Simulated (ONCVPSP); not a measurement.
# What the settings do to the ONCV potential of Th

Base potential:

thorium (Th), optimised norm-conserving Vanderbilt (ONCV), made with ONCVPSP 4.0.1 (LDA (Perdew-Wang 92), scalar-relativistic). Core [Xe] 4f14 5d10, reference 6s2 6p6 6d2.5 7s1.5. Waves: 6s+7s: rc 2.80 bohr, ncon 4, nbas 8, qcut 4.4 1/bohr, 2 projectors; 6p: rc 2.95 bohr, ncon 3, nbas 6, qcut 4.5 1/bohr, 2 projectors, debl 1.7 Ha; 6d: rc 4.00 bohr, ncon 4, nbas 9, qcut 3.2 1/bohr, 2 projectors, debl 2.7 Ha; f scattering state at 0.13 Ha: rc 3.95 bohr, ncon 3, nbas 6, qcut 2.7 1/bohr, 1 projector. Local part: polynomial inside 2.20 bohr (lpopt 5, dvloc0 0 Ha). Core correction: none.

In the f channel the program set the typed energies aside and used -0.129 Ha.

All-electron outer shells of the reference configuration (LDA (PZ), scalar-relativistic, ld1.x):

| shell | level (eV) | outermost node (bohr) | outermost maximum (bohr) |
| --- | --- | --- | --- |
| 6s | -45.64 | 0.81 | 1.40 |
| 6p | -23.00 | 0.92 | 1.67 |
| 7s | -4.39 | 1.82 | 3.53 |
| 6d | -2.92 | 1.13 | 2.46 |

Cutoffs, loose and tight: the cutoffs (Ha) at which the residual kinetic energy of the hardest occupied pseudo-wave falls to 1 and 0.1 mHa per electron. They do not see the model core or the augmentation charge, which bear on the density cutoff. Test errors are all-electron minus pseudo excitation energies from the reference, over the configurations 6s2 6p6 6d2 7s2; 6s2 6p6 6d2 7s1; 6s2 6p6 6d2 7s0; 6s1 6p6 6d2 7s2. A dash means not determined; rows that change the core or the reference have their own tests.

| change | outcome | cutoff, loose | cutoff, tight | bound ghosts | GHOST(+) flags above zero | largest test error (meV) |
| --- | --- | --- | --- | --- | --- | --- |
| base | generated, projector energies reset by the program | 6.3 Ha | 8.2 Ha | none | s | -263 |
| s: qcut 2.7 | generated, projector energies reset by the program | 4.3 Ha | 23 Ha | none | s | -365 |
| s: qcut 4.2 | generated, projector energies reset by the program | 5.9 Ha | 7.7 Ha | none | none | -283 |
| s: qcut 6.6 | generated, projector energies reset by the program | 12 Ha | 14 Ha | none | s | -31 |

(1) What comes out with this change to the base: s: qcut 5.1?

(2) What comes out with this change to the base: s: qcut 3.7?

(3) What comes out with this change to the base: s: qcut 5.6?

Results:

(1) outcome: generated, projector energies reset by the program; cutoff, loose: 7.5 Ha; cutoff, tight: 9.6 Ha; bound ghosts: none; GHOST(+) flags above zero: s; largest test error (meV): -200.

(2) outcome: generated, projector energies reset by the program; cutoff, loose: 4.8 Ha; cutoff, tight: 7.5 Ha; bound ghosts: none; GHOST(+) flags above zero: s; largest test error (meV): -332.

(3) outcome: generated, projector energies reset by the program; cutoff, loose: 8.5 Ha; cutoff, tight: 11 Ha; bound ghosts: none; GHOST(+) flags above zero: s; largest test error (meV): -163.

Reading the sweep of the qcut of the s channel (base included, trends over the rows without a ghost): The loose cutoff rises from 4.3 Ha at 2.7 to 12 Ha at 6.6 1/bohr. The waves are optimised to have the least kinetic energy above qcut, so the cutoff follows it (qcut²/2 in Ha). The median size of the test errors (rows with all tests solved) falls from 8.7 meV at 2.7 to 6.7 meV at 6.6 1/bohr.

Cost: 7 timed runs behind this needed 5.7 to 5.9 s of wall time each (median 5.8 s), on one thread (processor not recorded).
